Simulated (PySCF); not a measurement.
Compound: CH₁₃NSi₄.
SMILES with atom numbers: `[NH2:1][CH2:2][SiH2:3][SiH:4]([SiH3:5])[SiH3:6]` (hydrogens: H7, H8 on N1; H9, H10 on C2; H11, H12 on Si3; H13 on Si4; H14, H15, H16 on Si5; H17, H18, H19 on Si6)

Method used: PySCF 2.14.0, PBE0-D3(BJ)/def2-SVP geometry optimisation, gas phase.

(1) List the bond lengths, angles and torsions at this level.

## Answers

(1) 
| bond | length (Å) |
| --- | --- |
| N1–C2 | 1.457 |
| C2–Si3 | 1.903 |
| Si3–Si4 | 2.341 |
| Si4–Si5, Si4–Si6 | 2.345 |
| N1–H7, N1–H8 | 1.018 |
| C2–H9, C2–H10 | 1.106 |
| Si3–H11, Si3–H12 | 1.499 |
| Si4–H13 | 1.499 |
| Si5–H14 and 5 like bonds | 1.497 |

Bonds in one row agree within 0.01 Å and their mean is given. A selection of angles:
| angle | degrees |
| --- | --- |
| C2–N1–H7 | 112.0 |
| H7–N1–H8 | 106.8 |
| N1–C2–Si3 | 108.1 |
| N1–C2–H9 | 108.7 |
| N1–C2–H10 | 115.4 |
| Si3–C2–H9 | 105.9 |
| Si3–C2–H10 | 112.3 |
| H9–C2–H10 | 106.0 |
| C2–Si3–Si4 | 102.6 |
| C2–Si3–H11 | 110.2 |
| C2–Si3–H12 | 111.1 |
| Si4–Si3–H11 | 111.0 |
| Si4–Si3–H12 | 113.8 |
| H11–Si3–H12 | 108.1 |
| Si3–Si4–Si5 | 106.8 |
| Si3–Si4–Si6 | 109.5 |
| Si3–Si4–H13 | 112.3 |
| Si5–Si4–Si6 | 107.6 |
| Si5–Si4–H13 | 109.4 |
| Si6–Si4–H13 | 111.2 |
| Si4–Si5–H14 | 111.6 |
| Si4–Si5–H15 | 108.7 |
| H14–Si5–H15 | 108.3 |
| H17–Si6–H18 | 110.0 |

Dihedral angles: N1–C2–Si3–Si4 -46° (synclinal); C2–Si3–Si4–Si5 -57° (synclinal). The mirror-image conformer, all signs reversed, is as good.

Si5 (SiH3 silicon) is tetrahedral (angles from 108.1° to 111.6°). Si3 (SiH2 silicon) is distorted tetrahedral (angles from 102.6° to 113.8°). N1 (primary amine nitrogen) is pyramidal (angles 112.0°, 111.2° and 106.8°, sum 330.0°, 0.37 Å off the plane of its three neighbours). Si4 (SiH silicon) is tetrahedral (angles from 106.8° to 112.3°). Of the pairs four or more bonds apart, N1···Si6 is among the closest relative to their van der Waals radii: 3.16 Å, 87 % of the sum of Bondi's values.

Point group: C1 (no symmetry element, even within 0.4 Å). Whether it is a minimum is left open (no frequencies). The numbers are those of one conformer (H–N1–C2–Si3 166° and -75°, N1–C2–Si3–Si4 -46°, C2–Si3–Si4–Si5 -57°).

On an Arm Neoverse V2 with one thread, on a shared host, this took 86 s of wall time. That covers the optimisation of the geometry.
